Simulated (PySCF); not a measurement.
The complex [Co(NCH)6]2+ (charge +2) contains Co(II), shell d7. The structure is a model geometry with rigid ligands and bond lengths from ionic radii and polar angle and twist changed to 59.00, 60.00°, not a minimum; coordination octahedral, point group D3d, metal–donor distances 2.17 Å.

```
19

Co    0.000    0.000    0.000
N     1.607   -0.928    1.115
C     2.461   -1.421    1.707
H     3.263   -1.884    2.264
N     0.000    1.856    1.115
C     0.000    2.842    1.707
H     0.000    3.767    2.264
N    -1.607   -0.928    1.115
C    -2.461   -1.421    1.707
H    -3.263   -1.884    2.264
N     1.607    0.928   -1.115
C     2.461    1.421   -1.707
H     3.263    1.884   -2.264
N    -1.607    0.928   -1.115
C    -2.461    1.421   -1.707
H    -3.263    1.884   -2.264
N     0.000   -1.856   -1.115
C     0.000   -2.842   -1.707
H     0.000   -3.767   -2.264
```

Method (PySCF 2.14, density fitting): CASSCF(7,5) with orbitals averaged over all microstates of the shell, strongly contracted NEVPT2 on the averaged canonical orbitals; basis x2c-TZVPall on the metal, x2c-SVPall elsewhere; spin-free X2C; gas phase; spin-orbit coupling by state interaction with the mean-field operator over all roots.

(1) Which term lies lowest, and with what spin?

(2) Where do the spin-allowed transitions within the shell lie?

(3) Which is the lowest state of another spin?

(4) What ligand-field parameters describe the result?

(5) What are the magnetic parameters?

NEVPT2 lifts 4Eg from 6656 to 8507 cm⁻¹; on the d shell alone such lifts tend to overshoot. Gaps between spin states lean to high spin in this active space.

The job took 39 s on one thread of Arm Neoverse V1 (shared host), with 246 basis functions and a peak of 0.68 GiB, launched as `OMP_NUM_THREADS=1 python lf_run.py task.json out`.

Answers

(1) 4A2g (S = 3/2, orbital degeneracy 1), orbital occupations from the lowest 1.0 2.0 2.0 1.0 1.0, by NEVPT2.

(2) By NEVPT2: 4Eg at 705 cm⁻¹; 4Eg at 8507 cm⁻¹ (1175 nm); 4A1g at 8638 cm⁻¹ (1158 nm); 4A2g at 17556 cm⁻¹ (570 nm); 4Eg at 21994 cm⁻¹ (455 nm); 4A2g at 23394 cm⁻¹ (427 nm). All are electric-dipole forbidden at this geometry.

(3) 2Eg at 11636 cm⁻¹ by NEVPT2; CASSCF alone puts it at 15248 cm⁻¹ above the same ground state.

(4) At CASSCF level (the NEVPT2 levels don't fit a ligand-field model well): orbital energies 0, 304, 304, 7388, 7388 cm⁻¹; B = 1206 cm⁻¹; C = 4465 cm⁻¹; B over its free-ion value at the same level 0.964; rms of the fit 101 cm⁻¹; ζ = 518 cm⁻¹ (free ion 526).

(5) Degenerate or low-lying orbital states mix with the ground state, so no spin-only Hamiltonian applies. The lowest spin-orbit level is 2-fold, effective g = 2.41, 5.20, 5.20; the next lies at 164.8 cm⁻¹. μeff is 5.12 μB at 300 K and 4.00 μB at 10 K; the spin-only value is 3.88 μB.
